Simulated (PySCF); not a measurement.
CH2NO, charge -1, singlet, geometry from GFN2-xTB (a state made from the parent by changing its charge) (in this run its highest filled SCF level lies above zero, so its values depend strongly on the basis, on diffuse functions most of all). Base run: R2SCAN/3-21G (PySCF).

Geometry (Å):
```xyz
5

N      0.8946    -0.7700    -0.0539
C     -0.2741    -0.2207     0.0497
O     -0.6436     0.9709     0.0084
H      1.6065    -0.0399    -0.1943
H     -1.0752    -1.0130     0.2056
```
Charge -1, spin multiplicity 1.
All else is at PySCF's defaults.
Base energy -168.22932 Eh.

Each row names what was changed in the base input (with any setting that the change needs).

| change | ΔE vs base (µEh) | SCF cycles | outcome |
|---|---|---|---|
| base | 0.0 | 10 | converged |
| conv_tol = 1e-4 | 0.3 | 7 | converged |
| DIIS = EDIIS | - | 50 | not converged |
| level_shift = 0.3 (with mf.max_cycle = 100) | 0.0 | 13 | converged |
| conv_tol = 1e-7 | 0.0 | 9 | converged |
| solver = newton; init_guess = 1e | 0.0 | - | converged |
| conv_tol = 1e-11 | 0.0 | 11 | converged |
| level_shift = 0.1 (with mf.max_cycle = 100) | 0.0 | 10 | converged |
| diis = off; damp = 0.3 (with mf.diis_start_cycle = 200; with mf.max_cycle = 150) | - | 150 | not converged |
| damp = 0.5; diis_start_cycle = 5 | 0.0 | 13 | converged |
| conv_tol = 1e-6 | 0.1 | 8 | converged |
| init_guess = huckel | 0.0 | 11 | converged |
| init_guess = vsap | 0.0 | 10 | converged |
